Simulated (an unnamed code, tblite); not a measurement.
Cost and result up the ladder for In(H2S)Me3 (C₃H₁₁InS) (16 atoms). Charge 0, multiplicity 1. Geometry: r2SCAN-D4/def2-SVP.

Cartesian coordinates in Å:
```
In 0.137 -0.093 0.419
S -0.817 1.296 -1.987
H 0.101 0.711 -2.788
H -1.742 0.350 -2.269
C -1.602 0.444 1.627
H -1.477 0.073 2.658
H -2.529 0.004 1.225
H -1.725 1.538 1.679
C 1.982 1.068 0.558
H 2.546 0.777 1.460
H 1.766 2.146 0.635
H 2.636 0.899 -0.313
C 0.173 -2.035 -0.596
H 0.866 -2.033 -1.453
H -0.829 -2.327 -0.953
H 0.514 -2.819 0.100
```

unnamed code; hardware A = 2 threads of AMD EPYC 7R13 on a shared host; B = 2 threads of AMD EPYC 7R13 on a shared host and a share (18 GiB) of an NVIDIA H100 80GB HBM3; xTB runs through tblite on one thread. Times are rough, summed over both states, and most runs start from the orbitals of an earlier one. PBE0-D4/def2-TZVP serves as the yardstick here, not as an exact answer. Differences are given only for rows in sets of like size (and for xTB, whose basis is part of the method), since another set adds its own error. The other state is a doublet.

In the def2 sets In takes a core potential; there is no spin–orbit coupling. The xTB rows come from tblite. Correlated methods freeze 12 core orbitals; core or outer-core shells of In are correlated, in sets that lack core-valence functions. The rows differ in basis, and correlated rows in double-zeta sets carry the largest basis error.

Run but left out: PBE-D4/def2-TZVP, B97M-V/def2-TZVP (charge +1 doublet: an occupied level 0.12 to 0.27 eV above an empty one).

Correlated methods converge slowly with the basis, most of all in double-zeta sets.

Raw xTB energies of ions are shifted by several eV.

| level | functions | wall time |
| --- | --- | --- |
| GFN2-xTB | 41 | – |
| GFN1-xTB | 52 | – |
| CCSD(T)/def2-SVP [B] | 141 | 21 s |
| PBE0-D4/def2-TZVP [A] | 246 | 40 s |

(1) Estimate what each level gives for the vertical IE (eV).

Answers

(1) 
```csv
level,vertical IE (eV),difference from PBE0-D4/def2-TZVP (eV),remarks
GFN2-xTB,12.51,4.02,–
GFN1-xTB,12.79,4.30,–
CCSD(T)/def2-SVP [B],8.52,–,spin-contaminated (⟨S²⟩ 0.86) (+1 doublet)
PBE0-D4/def2-TZVP [A],8.49,0.00,–
```
